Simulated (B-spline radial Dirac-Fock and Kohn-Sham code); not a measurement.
How the binding energies of Rf⁷⁸⁺ add up

System: rutherfordium as Rf⁷⁸⁺, configuration [Ar] 3d8 (predicted ground configuration); nuclear rms radius 5.9532 fm (A = 267).

The computed values come from a radial B-spline solver: Dirac-Fock ΔSCF + Breit + QED. No correlation. Energies are counted from the vacuum level.

All terms are in eV, carry their sign (relaxation lowers the binding energy) and add up to the binding energy; ⟨r⟩ is the mean radius of the orbital in the initial state.

```tsv
subshell	−ε (Koopmans)	relaxation	Breit	self-energy	vacuum polarisation	binding energy	⟨r⟩ (bohr)
K	164178.9	-61.50	-739.42	-576.00	175.37	162977.3	0.011
L1	37164.1	-19.92	-99.87	-104.50	31.45	36971.2	0.046
L2	36213.3	-25.49	-164.93	-17.38	6.01	36011.5	0.037
L3	28957.2	-18.25	-77.84	-10.33	-0.72	28850.1	0.048
M1	13774.7	-3.07	-23.91	-26.09	7.98	13729.7	0.118
M2	13359.4	-3.96	-38.60	-5.39	1.77	13313.2	0.110
M3	11512.0	-2.56	-17.80	-3.46	-0.19	11488.0	0.129
M4,5	10728.0	-3.52	-13.43	0.38	-0.20	10711.2	0.116
```

For the deepest level, K (1s), the Breit terms make up -0.454 % of the binding energy, QED -0.246 % and orbital relaxation -0.038 %.

Spin-orbit splittings: 2p 7161.4 eV, 3p 1825.2 eV.

Going to the tabulated ground configuration of the next ion removes an electron from M4,5 (3d), computed at 10711.2 eV. NIST lists 10560 ± 120 eV as the ionisation energy of this species (theoretical), -151.20 eV from the computed value. Where a p, d or f shell is open in either ion the computed value averages over both j values and all terms, while the table refers to the lowest levels; that difference holds spin-orbit splitting (largest in heavy or highly charged ions), term energies where several electrons share open shells, and correlation, and it can reach 10 % or more.
